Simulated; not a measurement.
Reactions of C₃H₈AlBO (`[CH3][AlH][C]1(O)BC1`).

Calculated with an electronic-structure code (gas phase, PBE0-D4/def2-TZVP geometries, no zero-point term in ΔE). CCSD(T)/CBS adds triple-zeta CCSD(T) − MP2 to the extrapolated MP2 energy (def2 sets, frozen cores). This one scheme is used for every species. Functionals use def2-TZVPP. One conformer a species, not always the lowest.

| reaction | PBE-D4 (kcal/mol) | ωB97M-V (kcal/mol) | HF/CBS(def2) (kcal/mol) | CCSD(T)/CBS(def2) (kcal/mol) |
| --- | --- | --- | --- | --- |
| `[CH3][AlH][C]1(O)BC1` + `CCBO` → `CC[BH][AlH][CH3]` + `OC1(O)BC1` | 59.1 | 60.7 | 52.6 | 60.2 |
| `[CH3][AlH][C]1(O)BC1` + `C[SiH2]N` → `[CH3][AlH][NH][SiH2]C` + `OC1BC1` | -18.2 | -22.0 | -31.5 | -22.4 |
| `[CH3][AlH][C]1(O)BC1` + H₂ → `OC1BC1` + `[CH3][AlH2]` | 3.9 | 0.1 | -14.4 | 0.6 |
| `[CH3][AlH][C]1(O)BC1` + `COC(=N)O` → `[CH3][AlH][C](=N)O` + `COC1(O)BC1` | 11.8 | 10.2 | 5.2 | 9.2 |

Largest T1 diagnostic: 0.014, for `[CH3][AlH][C]1(O)BC1`.

Wall times of runs on species here: CCSD(T)/def2-TZVPP single point (12 runs), 0.1 s to 19 min each. They ran on 2 to 4 threads of various Arm Neoverse and Intel Xeon processors (where recorded). Some shared hosts; development build.
